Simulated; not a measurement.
Relaxation of [NH3(SiH3)]+ (start shape: square planar, trans H/H, H/Si). Method: PBE-D3(BJ)/def2-TZVP, restricted as run.

Input:
```yaml
crystal:
  periodic: [false, false, false]
  atoms:
    - { symbol: N, position_ang: [-0.9593, 0.0, 0.0] }
    - { symbol: Si, position_ang: [0.8411, 0.0, 0.0] }
    - { symbol: H, position_ang: [1.3351, 0.0, 1.3951] }
    - { symbol: H, position_ang: [1.3351, -1.2082, -0.6976] }
    - { symbol: H, position_ang: [1.3351, 1.2082, -0.6976] }
    - { symbol: H, position_ang: [-0.9593, 1.009, 0.0] }
    - { symbol: H, position_ang: [-1.9684, 0.0, 0.0] }
    - { symbol: H, position_ang: [-0.9593, -1.009, 0.0] }
basis:
  gaussian: { orbitals: def2-TZVP }
hamiltonian:
  xc: pbe
  dispersion: d3bj
total_charge: 1
magnetization:
  spin_polarized: false
relax:
  f_tol: 0.004
  max_steps: 150
  escape_saddle: false
```

Output:

```
[...]
relax step   3: F+E_penalty+E_count = -9450.22895076 eV  Δ(F+E_penalty+E_count) = -1.750e-1 eV  max|allowed force component| = 1.611e0 eV/Å  Δτ_max = 0.0862 Å  (28 SCF iters, accepted)
these checks for a lower state are left out or cut short: starts, cluster_reference, orbital_swaps, neighbouring_geometries, increment
integrals: 0.02 GiB planned
671 factors; their error is unknown
mean field: 0.23 GiB planned
mean field -9450.55284248 eV, -347.3014111465 hartree, gradient 1.5e-5 eV, S^2 0.000000; 0 other end points of the search recorded, 0 dependent functions left out
the calculation of the forces begins
reference -9450.55288024 eV, -347.3014125341 hartree; 13, 13 occupied and 91, 91 virtual orbitals, 671 factors
relax step   4: F+E_penalty+E_count = -9450.66670667 eV  Δ(F+E_penalty+E_count) = -4.378e-1 eV  max|allowed force component| = 1.648e0 eV/Å  Δτ_max = 0.2000 Å  (32 SCF iters, accepted)
these checks for a lower state are left out or cut short: starts, cluster_reference, orbital_swaps, neighbouring_geometries, increment
integrals: 0.02 GiB planned
671 factors; their error is unknown
mean field: 0.23 GiB planned
mean field -9451.67184227 eV, -347.3425336302 hartree, gradient 1.2e-5 eV, S^2 0.000000; 0 other end points of the search recorded, 0 dependent functions left out
the calculation of the forces begins
reference -9451.67188016 eV, -347.3425350226 hartree; 13, 13 occupied and 91, 91 virtual orbitals, 671 factors
relax step   5: F+E_penalty+E_count = -9451.78580373 eV  Δ(F+E_penalty+E_count) = -1.119e0 eV  max|allowed force component| = 1.700e0 eV/Å  Δτ_max = 0.1949 Å  (33 SCF iters, accepted)
these checks for a lower state are left out or cut short: starts, cluster_reference, orbital_swaps, neighbouring_geometries, increment
integrals: 0.02 GiB planned
671 factors; their error is unknown
mean field: 0.23 GiB planned
mean field -9452.60249369 eV, -347.3767344391 hartree, gradient 5.8e-6 eV, S^2 0.000000; 0 other end points of the search recorded, 0 dependent functions left out
the calculation of the forces begins
reference -9452.60253164 eV, -347.3767358338 hartree; 13, 13 occupied and 91, 91 virtual orbitals, 671 factors
relax step   6: F+E_penalty+E_count = -9452.71723241 eV  Δ(F+E_penalty+E_count) = -9.314e-1 eV  max|allowed force component| = 1.560e0 eV/Å  Δτ_max = 0.1908 Å  (27 SCF iters, accepted)
these checks for a lower state are left out or cut short: starts, cluster_reference, orbital_swaps, neighbouring_geometries, increment
integrals: 0.02 GiB planned
671 factors; their error is unknown
mean field: 0.23 GiB planned
mean field evaluation 64: about -9453.2609 eV, gradient 3.7e-3 eV
mean field -9453.26088350 eV, -347.4009298181 hartree, gradient 1.9e-5 eV, S^2 0.000000; 0 other end points of the search recorded, 0 dependent functions left out
the calculation of the forces begins
reference -9453.26092163 eV, -347.4009312197 hartree; 13, 13 occupied and 91, 91 virtual orbitals, 671 factors
relax step   7: F+E_penalty+E_count = -9453.37630799 eV  Δ(F+E_penalty+E_count) = -6.591e-1 eV  max|allowed force component| = 1.457e0 eV/Å  Δτ_max = 0.1939 Å  (26 SCF iters, accepted)
these checks for a lower state are left out or cut short: starts, cluster_reference, orbital_swaps, neighbouring_geometries, increment
integrals: 0.02 GiB planned
671 factors; their error is unknown
mean field: 0.23 GiB planned
mean field -9453.51045244 eV, -347.4101013078 hartree, gradient 1.3e-5 eV, S^2 0.000000; 0 other end points of the search recorded, 0 dependent functions left out
the calculation of the forces begins
reference -9453.51049064 eV, -347.4101027116 hartree; 13, 13 occupied and 91, 91 virtual orbitals, 671 factors
relax step   8: F+E_penalty+E_count = -9453.62636707 eV  Δ(F+E_penalty+E_count) = -2.501e-1 eV  max|allowed force component| = 6.716e-1 eV/Å  Δτ_max = 0.2000 Å  (27 SCF iters, accepted)
these checks for a lower state are left out or cut short: starts, cluster_reference, orbital_swaps, neighbouring_geometries, increment
integrals: 0.02 GiB planned
671 factors; their error is unknown
mean field: 0.23 GiB planned
mean field -9453.57287576 eV, -347.4123953223 hartree, gradient 1.2e-5 eV, S^2 0.000000; 0 other end points of the search recorded, 0 dependent functions left out
the calculation of the forces begins
reference -9453.57291379 eV, -347.4123967200 hartree; 13, 13 occupied and 91, 91 virtual orbitals, 671 factors
relax step   9: F+E_penalty+E_count = -9453.68901531 eV  Δ(F+E_penalty+E_count) = -6.265e-2 eV  max|allowed force component| = 8.988e-2 eV/Å  Δτ_max = 0.1653 Å  (26 SCF iters, accepted)
these checks for a lower state are left out or cut short: starts, cluster_reference, orbital_swaps, neighbouring_geometries, increment
integrals: 0.02 GiB planned
671 factors; their error is unknown
mean field: 0.23 GiB planned
mean field -9453.57305697 eV, -347.4124019817 hartree, gradient 1.2e-5 eV, S^2 0.000000; 0 other end points of the search recorded, 0 dependent functions left out
the calculation of the forces begins
reference -9453.57309499 eV, -347.4124033789 hartree; 13, 13 occupied and 91, 91 virtual orbitals, 671 factors
relax step  10: F+E_penalty+E_count = -9453.68922516 eV  Δ(F+E_penalty+E_count) = -2.099e-4 eV  max|allowed force component| = 8.103e-2 eV/Å  Δτ_max = 0.0043 Å  (29 SCF iters, accepted)
these checks for a lower state are left out or cut short: starts, cluster_reference, orbital_swaps, neighbouring_geometries, increment
integrals: 0.02 GiB planned
671 factors; their error is unknown
mean field: 0.23 GiB planned
mean field evaluation 96: about -9453.5733 eV, gradient 3.3e-3 eV
mean field -9453.57332005 eV, -347.4124116498 hartree, gradient 1.2e-5 eV, S^2 0.000000; 0 other end points of the search recorded, 0 dependent functions left out
the calculation of the forces begins
reference -9453.57335806 eV, -347.4124130466 hartree; 13, 13 occupied and 91, 91 virtual orbitals, 671 factors
relax step  11: F+E_penalty+E_count = -9453.68947443 eV  Δ(F+E_penalty+E_count) = -2.493e-4 eV  max|allowed force component| = 1.139e-2 eV/Å  Δτ_max = 0.0066 Å  (28 SCF iters, accepted)
these checks for a lower state are left out or cut short: starts, cluster_reference, orbital_swaps, neighbouring_geometries, increment
integrals: 0.02 GiB planned
671 factors; their error is unknown
mean field: 0.23 GiB planned
mean field -9453.57330182 eV, -347.4124109799 hartree, gradient 1.3e-5 eV, S^2 0.000000; 0 other end points of the search recorded, 0 dependent functions left out
the calculation of the forces begins
reference -9453.57333983 eV, -347.4124123766 hartree; 13, 13 occupied and 91, 91 virtual orbitals, 671 factors
relax step  12: F+E_penalty+E_count = -9453.68947324 eV  Δ(F+E_penalty+E_count) = +1.197e-6 eV  max|allowed force component| = 7.777e-3 eV/Å  Δτ_max = 0.0013 Å  (19 SCF iters, rejected (line search))
these checks for a lower state are left out or cut short: starts, cluster_reference, orbital_swaps, neighbouring_geometries, increment
integrals: 0.02 GiB planned
671 factors; their error is unknown
mean field: 0.23 GiB planned
mean field -9453.57331376 eV, -347.4124114185 hartree, gradient 6.9e-5 eV, S^2 0.000000; 0 other end points of the search recorded, 0 dependent functions left out
the calculation of the forces begins
reference -9453.57335176 eV, -347.4124128152 hartree; 13, 13 occupied and 91, 91 virtual orbitals, 671 factors
relax step  13: F+E_penalty+E_count = -9453.68947806 eV  Δ(F+E_penalty+E_count) = -3.625e-6 eV  max|allowed force component| = 1.402e-4 eV/Å  Δτ_max = 0.0006 Å  (17 SCF iters, accepted)
integrals: 0.02 GiB planned
671 factors; their error is unknown
mean field: 0.23 GiB planned
mean field evaluation 128: about -9453.5733 eV, gradient 2.5e-5 eV
mean field -9453.57331376 eV, -347.4124114185 hartree, gradient 6.9e-5 eV, S^2 0.000000; 1 other end points of the search recorded, 0 dependent functions left out
the calculation of the forces begins
reference -9453.57335176 eV, -347.4124128152 hartree; 13, 13 occupied and 91, 91 virtual orbitals, 671 factors
Total energy: -9453.68951606 eV, -347.4166817744 hartree
Atom 0 at    -0.924590     0.000000     0.092285 Å, force     0.000073     0.000000    -0.000023 eV/Å
Atom 1 at     0.980712    -0.000000    -0.097924 Å, force     0.000140    -0.000000    -0.000007 eV/Å
Atom 2 at     1.433385    -0.000000     1.312164 Å, force     0.000013     0.000000     0.000007 eV/Å
Atom 3 at     1.217695    -1.254064    -0.849207 Å, force    -0.000060    -0.000006     0.000010 eV/Å
Atom 4 at     1.217695     1.254064    -0.849207 Å, force    -0.000060     0.000006     0.000010 eV/Å
Atom 5 at    -1.260782     0.827740     0.606129 Å, force    -0.000056    -0.000002    -0.000008 eV/Å
Atom 6 at    -1.403232    -0.000000    -0.820468 Å, force     0.000007    -0.000000     0.000021 eV/Å
Atom 7 at    -1.260782    -0.827740     0.606129 Å, force    -0.000056     0.000002    -0.000008 eV/Å
Dipole moment:    -0.665708     0.000000     0.066454 e Å
```

Vibrations at the relaxed geometry, end of the output:

```
Total energy: -9453.68951968 eV, -347.4166819073 hartree
Atom 0 at    -0.924590     0.000000     0.092285 Å, force     0.000096    -0.000000    -0.000067 eV/Å
Atom 1 at     0.980712     0.000000    -0.097924 Å, force     0.000085     0.000000     0.000030 eV/Å
Atom 2 at     1.433385     0.000000     1.312164 Å, force     0.000032    -0.000000    -0.000000 eV/Å
Atom 3 at     1.217694    -1.254064    -0.849207 Å, force    -0.000060     0.000005     0.000012 eV/Å
Atom 4 at     1.217694     1.254064    -0.849207 Å, force    -0.000060    -0.000005     0.000012 eV/Å
Atom 5 at    -1.260782     0.827740     0.606129 Å, force    -0.000043    -0.000006    -0.000003 eV/Å
Atom 6 at    -1.403232     0.000000    -0.820468 Å, force    -0.000008    -0.000000     0.000021 eV/Å
Atom 7 at    -1.260782    -0.827740     0.606129 Å, force    -0.000043     0.000006    -0.000003 eV/Å
Dipole moment:    -0.665708    -0.000000     0.066453 e Å
Vibrations: 168.18 545.79 545.87 566.27 873.80 873.83 880.04 904.49 904.50 1371.43 1599.86 1599.90 2226.66 2269.59 2269.60 3323.60 3406.38 3406.40 cm⁻¹, zero-point energy 1.719426 eV
```

Outcome: the intended bonds are there, in a shape that is tetrahedral; minimum. Bonds are judged by distance (1.2 times the sum of covalent radii, 1.32 for bridging hydrogen, 1.5 where pieces are held stiffly; atoms across a flat four-ring of two O, N, S or halogen bridges, and doubly bridged s-block atoms, are not joined).
